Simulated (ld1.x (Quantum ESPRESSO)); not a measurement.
# Building the ultrasoft potential for B (Z = 5) (PBE, non-relativistic).

| Item | Value |
| --- | --- |
| Element | boron |
| Generator | ld1.x (Quantum ESPRESSO) 7.5 |
| Type | ultrasoft |
| Functional | PBE |
| Relativity | non-relativistic |
| Frozen core | [He] |
| Valence charge | 3 |
| Reference configuration | 2s1 2p0 (charge +2) |
| Partial waves | 2s (bound): rcut 1.25, rcutus 1.70 bohr; 2s channel at 1.25 Ry: rcut 1.25, rcutus 1.70 bohr; 2p (bound, empty): rcut 1.45, rcutus 1.90 bohr; 2p channel at 0.45 Ry: rcut 1.45, rcutus 1.90 bohr; 3d channel at 0.05 Ry: rcut 1.25, rcutus 1.45 bohr; 3d channel at 2.2 Ry: rcut 1.25, rcutus 1.45 bohr |
| Local potential | all-electron potential smoothed inside 1.75 bohr (lloc = -1) |
| Core correction | Bessel-smoothed model core, default radius (core density twice the valence density) |
| Augmentation charge | built from norm-conserving waves at rcut, not smoothed further |

All-electron outer shells of the reference configuration (PBE, non-relativistic, ld1.x):

| shell | level (eV) | outermost node (bohr) | outermost maximum (bohr) |
| --- | --- | --- | --- |
| 2s | -31.47 | 0.45 | 1.37 |
| 2p | -25.49 | – | 1.26 |

Task: Does the generator finish with these settings?

Result: Yes, a potential is produced and its reference levels are reproduced.

Task: Estimate the cutoffs (Ry, on a coarse ladder) from which the occupation-weighted sum of valence levels, in a spherical-Bessel basis at the reference potential, stays within 10 and 1 mRy of its value at 400 Ry.

Result: 6 Ry and 10 Ry. The cutoffs count occupied waves only; the empty 2p level needs 18 Ry at the loose tolerance.

Task: What does a ghost test show?

Result: No extra level below or beside the all-electron valence levels (s, p, d, f tested).

Task: Is the overlap operator S = 1 + Σ q|β⟩⟨β| positive definite (Bessel basis up to 400 Ry)?

Result: Yes: its lowest eigenvalue is 0.57 (s channel).

Task: Tests: 2s2 2p1; 2s2 2p0; 2s2 2p0.5; 2s2 2p1.3; 2s0 2p3; 2s1 2p1; 2s1 2p2. Which has the largest error in its energy relative to the reference configuration, and how large is it?

Result: 2s1 2p2, with -26 meV (all-electron minus pseudo) on -27.79 eV.

Timing: the run behind this needed 0.97 s of wall time on one thread (processor not recorded).
